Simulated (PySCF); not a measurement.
## Ionisation energy of Am⁸³⁺ by level of theory

Am⁸³⁺ [Ne] 3s2 (1S) → Am⁸⁴⁺ [Ne] 3s1 (2S), as a difference of total energies. Calculation: PySCF 2.14, in an even-tempered Gaussian basis (16 s from 32 bohr⁻², ratio 2.5; 13 p from 41 bohr⁻², ratio 2.5; 4 d from 150 bohr⁻², ratio 2.7; 4 f from 220 bohr⁻², ratio 2.7); the spin-free X2C one-electron Hamiltonian (Gaussian nucleus). Correlated levels: outer shells: 1s2 frozen; virtual orbitals above 40 to 60 times the deepest correlated orbital energy dropped. The calculations carry no spin-orbit coupling.

```tsv
method	ionisation energy (eV)
UHF	13020.0
LDA	13025.8
PBE	13034.0
PBE0	13030.8
r2SCAN	13019.6
M06-L	13018.0
PW91	13035.2
MP2 (outer shells)	13023.0
SCS-MP2 (outer shells)	13023.3
```

How much does correlation contribute at MP2 (outer shells)?

13023.0 − (13020.0) = 3.0 eV, measured against UHF.

Breit and QED terms and the two-electron picture change are absent.

For comparison: 13000 ± 190 eV (theoretical estimate listed by NIST; NIST Atomic Spectra Database, ionization energies).
